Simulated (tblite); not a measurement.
CH₂NO, charge -1, singlet, geometry from GFN2-xTB (a state made from the parent by changing its charge); IPEA1-xTB in tblite 0.6.0.

Here is a job for tblite.
```
$ tblite run mol.xyz --method ipea1 --charge -1 --spin 0 --json tblite.json --no-restart

# file mol.xyz
5

N      0.89461821    -0.77000683    -0.05385205
C     -0.27414061    -0.22065679     0.04968248
O     -0.64358705     0.97086377     0.00844482
H      1.60645784    -0.03987476    -0.19427966
H     -1.07524524    -1.01304683     0.20559058
```

**Question.** Predict the main parts of the log of this tblite run.

**Answer.** 
```
xTB calculator
 | screened Coulomb repulsion
 | Coulomb electrostatics
 |  * isotropic Klopman-Ohno-Mataga-Nishimoto electrostatics
 |  * onsite third-order electrostatics
 | DFT-D3(BJ) dispersion correction

halogen bonding energy    0.0000000000000E+00 Eh
repulsion energy          1.2206201493155E-01 Eh
dispersion energy        -8.0674051934032E-04 Eh
number of electrons       1.8000000000000E+01 e
integral cutoff           4.0000000000000E+01 bohr

------------------------------------------------------------
  cycle        total energy    energy error   density error
------------------------------------------------------------
      1     -11.55071645981  -1.1671972E+01   6.7546480E-01
      2     -11.83959886259  -2.8888240E-01   4.8081058E-01
      3     -12.14764359103  -3.0804473E-01   2.7397730E-01
      4     -12.21905812617  -7.1414535E-02   7.0065716E-02
      5     -12.23088432535  -1.1826199E-02   2.5109498E-02
      6     -12.23218658834  -1.3022630E-03   6.4998176E-03
      7     -12.23235348928  -1.6690094E-04   2.6229234E-03
      8     -12.23236262835  -9.1390690E-06   4.8417934E-04
      9     -12.23236324895  -6.2060275E-07   8.8448631E-05
     10     -12.23236327556  -2.6609330E-08   1.5432351E-05
------------------------------------------------------------

electronic energy        -1.2353618549972E+01 Eh
total energy             -1.2232363275560E+01 Eh

Post processing:
 | Mayer-Wiberg bond orders

[Info] JSON dump of results written to 'tblite.json'
```
